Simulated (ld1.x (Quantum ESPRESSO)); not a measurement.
## Pseudopotential generation for indium (In): ultrasoft, PBE, scalar-relativistic.

indium, ultrasoft, made with ld1.x (Quantum ESPRESSO) 7.5 (PBE, scalar-relativistic). Core [Kr] 4d10, reference 5s2 5p1. Waves: 5s (bound): rcut 1.40, rcutus 1.80 bohr; 5s channel at -0.1 Ry: rcut 1.40, rcutus 1.80 bohr; 5p (bound): rcut 1.60, rcutus 2.20 bohr; 5p channel at 2.55 Ry: rcut 1.60, rcutus 2.20 bohr. Local part: all-electron potential smoothed inside 1.75 bohr (lloc = -1). Core correction: a·sin(br)/r model core inside 1.45 bohr. Augmentation charge: built from norm-conserving waves at rcut, not smoothed further.

All-electron outer shells of the reference configuration (PBE, scalar-relativistic, ld1.x):

```
shell  level (eV)  outermost node (bohr)  outermost maximum (bohr)
   4p      -78.13                   0.42                      0.82
   4d      -18.62                   0.40                      0.94
   5s       -8.21                   1.02                      2.16
   5p       -2.52                   1.14                      2.85
```

(1) Does this generation succeed?

Results:

(1) No. ld1.x (Quantum ESPRESSO) 7.5 stopped with "run_pseudo: Errors in PS-KS equation": the pseudo-atom solver did not find the valence states with the expected number of nodes, which is the usual sign of a ghost state. Before that it printed "Warning: n=1, l=0 expected 0 nodes, found 1".

Cost: the calculation behind this lasted 0.76 s of wall time on one thread (processor not recorded).
